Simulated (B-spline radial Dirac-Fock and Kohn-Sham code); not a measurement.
# Dipole and non-dipole photoemission parameters of Ac 4f5/2

System: the Ac atom, configuration [Rn] 6d1 7s2; threshold 319.0 eV (tabulated edge). Model: Dirac-Hartree-Slater photoionisation with a Latter tail; cross sections with all multipoles, angular parameters from the dipole term and its interference with E2. Program: a B-spline atomic structure program.

```
hν (eV)  σ (kb)      β       γ       δ
    343     105  1.027   0.108  -0.005
    600    1590  0.379  -0.028   0.008
    645    1460  0.429  -0.031   0.011
    713    1260  0.507  -0.033   0.015
    800    1030  0.598  -0.032   0.021
    985     666  0.748  -0.019   0.033
   1240     380  0.882   0.021   0.048
 1253.6     369  0.888   0.024   0.048
   1640       ?      ?       ?       ?
   1840     127  1.027   0.165   0.079
   1890     117  1.034   0.178   0.081
   2780    34.9  1.073   0.426   0.120
 2984.4    27.6  1.072   0.480   0.128
   3570    15.0  1.059   0.629   0.152
   7010    1.25  0.915   1.266   0.281
   7850   0.803  0.882   1.376   0.311
   8480   0.592  0.858   1.450   0.333
 9251.7   0.418  0.831   1.533   0.360
  11700   0.160  0.757   1.749   0.442
  12000   0.144  0.749   1.771   0.452
```

Question: Give the values at 1640 eV.

Answer: σ = 177 kb, β = 0.996, γ = 0.112, δ = 0.069.

Values without a named source are computed, but for edge energies of neutral atoms, which are taken from tables.
